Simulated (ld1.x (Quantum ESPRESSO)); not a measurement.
**Pseudopotential generation for Sc (Z = 21): PAW, LDA (PZ), scalar-relativistic.**

ld1.x (Quantum ESPRESSO) 7.5 input, shortened:

```
&input
   title='Sc', zed=21., rel=1, dft='PZ', iswitch=3,
   config='[Ar] 3d1 4s0 4p0'
 /
 &inputp
   pseudotype=3, lpaw=.true., tm=.true., lloc=-1, rcloc=1.90,
   nlcc=.false.,
   which_augfun='BG', rmatch_augfun=1.25
 /
6
4S  1  0   0.00   0.00  2.10  2.50  0.0
4S  1  0   0.00   0.05  2.10  2.50  0.0
3P  2  1   6.00   0.00  1.55  1.70  0.0
4P  3  1   0.00   0.00  1.55  1.70  0.0
3D  3  2   1.00   0.00  1.50  1.90  0.0
3D  3  2   0.00  -0.30  1.50  1.90  0.0
 &test
   configts(1)='3p6 3d1 4s0 4p0'
 /
```

All-electron outer shells of the reference configuration (LDA (PZ), scalar-relativistic, ld1.x):

```
shell  level (eV)  outermost node (bohr)  outermost maximum (bohr)
   3s      -70.16                   0.42                      0.92
   3p      -48.97                   0.39                      0.97
   3d      -18.13                      –                      1.07
   4s      -15.84                   1.31                      2.70
   4p      -11.62                   1.44                      3.18
```

Task: Does the generator finish with these settings?

Result: Yes, a potential is produced.

Task: Is the overlap operator S = 1 + Σ q|β⟩⟨β| positive definite (Bessel basis up to 400 Ry)?

Result: No: its lowest eigenvalue is -0.346, in the s channel, so the generalised eigenproblem breaks down once the basis is large enough.

Test run stopped at test 1 of 9 (negative rho).

The ghost test of this file was not conclusive. Its overlap operator is not positive definite in a basis up to 400 Ry (lowest eigenvalue s -0.35), so the file is unfit for use: the generalised eigenproblem breaks down once the basis is large enough, and its test numbers describe a broken file.

Cost: the run behind this took 1.1 s on one thread (processor not recorded).
